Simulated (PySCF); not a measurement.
J couplings in C4H9NO2

Geometry:
| atom | x (Å) | y (Å) | z (Å) |
| --- | --- | --- | --- |
| C1 | -0.826 | -0.639 | -1.081 |
| C2 | -0.030 | 0.024 | 0.041 |
| C3 | 1.117 | 0.862 | -0.522 |
| C4 | 0.458 | -0.989 | 1.064 |
| N5 | -0.968 | 0.987 | 0.708 |
| O6 | -1.207 | 0.837 | 1.880 |
| O7 | -1.430 | 1.861 | 0.014 |
| H8 | -0.177 | -1.288 | -1.661 |
| H9 | -1.640 | -1.236 | -0.674 |
| H10 | -1.244 | 0.118 | -1.741 |
| H11 | 0.728 | 1.634 | -1.182 |
| H12 | 1.677 | 1.337 | 0.280 |
| H13 | 1.793 | 0.227 | -1.088 |
| H14 | 1.134 | -1.692 | 0.586 |
| H15 | -0.377 | -1.541 | 1.489 |
| H16 | 0.984 | -0.493 | 1.876 |

Method: B3LYP/pcJ-1 (spin–dipole term only in couplings to heteroatoms)//GFN2-xTB, PySCF 2.14.0 with density-fitted response routines; isolated molecule, single conformer, non-relativistic. Couplings are averaged over pairs made equivalent by symmetry, fast rotation or ring inversion, so a value needn't be that of the named pair in this geometry, while other rotamers aren't included; one pair stands for each set, and the list holds those of at least 1.5 Hz over up to four bonds, among pairs with at least one C or N or H atom (others weren't computed).

Isotopes: $^{13}$C, $^{1}$H, $^{15}$N, $^{17}$O. Couplings to quadrupolar nuclei such as 17O and 33S are rarely resolved in practice.

```json
{"pair": "C1, C2", "bonds": "1", "J (Hz)": "38.1"}
{"pair": "C1, H8", "bonds": "1", "J (Hz)": "135.2"}
{"pair": "C2, N5", "bonds": "1", "J (Hz)": "-8.2"}
{"pair": "N5, O6", "bonds": "1", "J (Hz)": "-44.1"}
{"pair": "C1, C3", "bonds": "2", "J (Hz)": "?"}
{"pair": "C2, H8", "bonds": "2", "J (Hz)": "-3.4"}
{"pair": "H8, H9", "bonds": "2", "J (Hz)": "?"}
{"pair": "C1, H11", "bonds": "3", "J (Hz)": "?"}
{"pair": "N5, H8", "bonds": "3", "J (Hz)": "-2.6"}
```

Estimate the withheld couplings, with signs.

Answers


- $^{2}J$(C1,C3) = 1.6 Hz
- $^{2}J$(H8,H9) = -14.0 Hz
- $^{3}J$(C1,H11) = 4.4 Hz (mean over equivalent pairs that range from 1.0 to 9.2 Hz in this conformer)

The B3LYP/pcJ-1 indirect spin-spin coupling run behind this (16 atoms in its input) took 79 s on one thread (processor not recorded).
